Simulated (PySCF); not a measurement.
# Checking a proposed structure

A compound C₇H₁₁N gives the data below (simulated from a calculation) and was assigned the structure `C=C(C)/C=N\C(=C)C`.

$^{13}$C{$^{1}$H} NMR (computed): δ 150.6 (CH), 147.1 (C), 142.0 (CH), 140.5 (CH), 129.4 (CH2), 19.1 (CH3), 16.5 (CH3).

$^{1}$H NMR (400 MHz, computed): δ 7.73 (d, 1H), 7.20 (m, 1H), 6.60 (m, 1H), 5.92 (q, 1H), 5.74 (m, 1H), 2.35 (d, 3H), 1.91 (s, 3H).

[PySCF: σ from GIAO-PBE0/pcSseg-1; GFN2-xTB geometry; equivalent nuclei averaged; no solvent model; one conformer; non-relativistic Hamiltonian]

References, each an isolated molecule treated in the same way: TMS for $^{1}$H (31.72 ppm) and $^{13}$C (186.93 ppm).

Problem. Compare with the shifts computed for the proposed structure, pairing carbons in order of shift.

Solution. Numbering as in the mapped SMILES `[CH2:1]=[C:2]([CH3:3])/[CH:4]=[N:5]\[C:6](=[CH2:7])[CH3:8]`. Hydrogens are named by the atom that carries them.

```json
{"atom": "C6", "computed for proposal": "159.2", "given list": "150.6", "difference": "+8.6"}
{"atom": "C4", "computed for proposal": "158.1", "given list": "147.1", "difference": "+11.0"}
{"atom": "C2", "computed for proposal": "150.2", "given list": "142.0", "difference": "+8.2"}
{"atom": "C1", "computed for proposal": "135.7", "given list": "140.5", "difference": "-4.8"}
{"atom": "C7", "computed for proposal": "92.1", "given list": "129.4", "difference": "-37.3"}
{"atom": "C8", "computed for proposal": "25.7", "given list": "19.1", "difference": "+6.6"}
{"atom": "C3", "computed for proposal": "23.5", "given list": "16.5", "difference": "+7.0"}
```

The rms difference is 15.9 ppm and the largest -37.3 ppm at C7 (terminal =CH2 carbon). The carbon types in order of shift don't match either: C, CH, C, CH2, CH2, CH3, CH3 for the proposal against CH, C, CH, CH, CH2, CH3, CH3 in the data. The proposal doesn't fit.

Problem. Which isomer fits?

Solution. `InChI=1S/C7H11N/c1-4-6-8-7(3)5-2/h4-6H,1H2,2-3H3/b7-5-,8-6+`.

Carbon types of the structure: 1 × C, 3 × CH, 1 × CH2, 2 × CH3, which accounts for all hydrogens. δC 150.6: C=N carbon. δC 147.1: fully substituted alkene carbon; the olefinic region. δC 142.0, 140.5: alkene CH; the olefinic region. δC 129.4: terminal =CH2 carbon; as expected for a trigonal carbon in a double bond.

Other isomers checked: C=C/C=C(/C=C)CN (rms 41.8 ppm); C=N[C@@]12CCC[C@@H]1C2 (rms 77.3 ppm).

The shifts were computed for this structure.

Shifts are as computed. Against solution values, carbons near 30 ppm lie about +3 ppm off and those near 130 ppm about +5 ppm. Of 1211 compounds with measured shifts, 218 miss one by over three times the rms of a fit or turn the order of signals round; such compounds aren't used in these exercises. Multiplicities follow the n + 1 count of equivalent neighbours, as no J values were calculated; m marks all less simple cases, F and P coupling included.

Run times: 4 timed runs behind this (PBE0/pcSseg-1 NMR shielding; inputs of 19 atoms) took 21 to 46 s of wall time each, on one thread of various AMD EPYC, Arm Neoverse and Intel Xeon processors (where recorded). Some hosts were shared, so the times are rough.
